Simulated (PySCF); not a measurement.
Which level of theory gave which numbers?

C3H10Ge.
Structure used (PBE0-D3(BJ)/def2-SVP), in Å, numbered top down from 1:
```xyz
14
C3H10Ge angstrom
C     -0.199    1.779   -0.473
Ge     0.083    0.106    0.500
C      1.645   -0.826   -0.222
C     -1.503   -1.028    0.341
H      0.678    2.437   -0.381
H     -0.367    1.576   -1.542
H     -1.076    2.316   -0.082
H      0.331    0.426    1.995
H      1.856   -1.739    0.353
H      1.468   -1.111   -1.270
H      2.535   -0.181   -0.186
H     -1.700   -1.263   -0.716
H     -2.388   -0.520    0.753
H     -1.364   -1.974    0.885
```

The closed-shell ground state was solved 5 times with PySCF (density fitting, gas phase), always in the pcSseg-1 basis (142 functions), with these functionals: B97-2, BHandHLYP, CAM-B3LYP, LC-wPBE and wB97X-D. The calculation is non-relativistic and has no spin–orbit coupling, an omission that weighs most on germanium.

```csv
row,total energy (Eh),HOMO (eV),LUMO (eV),dipole (D)
P,-2197.1579,-10.21,3.08,0.46
Q,-2196.7911,-11.09,3.45,0.45
R,-2197.6250,-8.10,1.31,0.48
S,-2197.0104,-9.51,1.91,0.44
T,-2197.1723,-9.70,2.09,0.45
```

**Question.** Which functional belongs to which row?

**Answer.** P = wB97X-D, Q = LC-wPBE, R = B97-2, S = BHandHLYP, T = CAM-B3LYP. By rising HOMO–LUMO gap: B97-2 (global hybrid, 21 % exact exchange) 9.41 eV; BHandHLYP (global hybrid, 50 % exact exchange) 11.42 eV; CAM-B3LYP (range-separated hybrid) 11.79 eV; wB97X-D (range-separated hybrid) 13.29 eV; LC-wPBE (range-separated hybrid) 14.54 eV. Total energies of different functionals aren't bounds to one another; each is stationary for its own functional.

Note: wB97X-D ran without an empirical dispersion term, which enters the total energy and its gradient alone.

Wall times with 14 atoms in the input: B97-2/pcSseg-1 NMR shielding, 13 s; BHandHLYP/pcSseg-1 NMR shielding, 13 s; wB97X-D/pcSseg-1 NMR shielding, 17 s; LC-wPBE/pcSseg-1 NMR shielding, 23 s. They ran on one thread (processor not recorded). Each time covers all that its run computed.
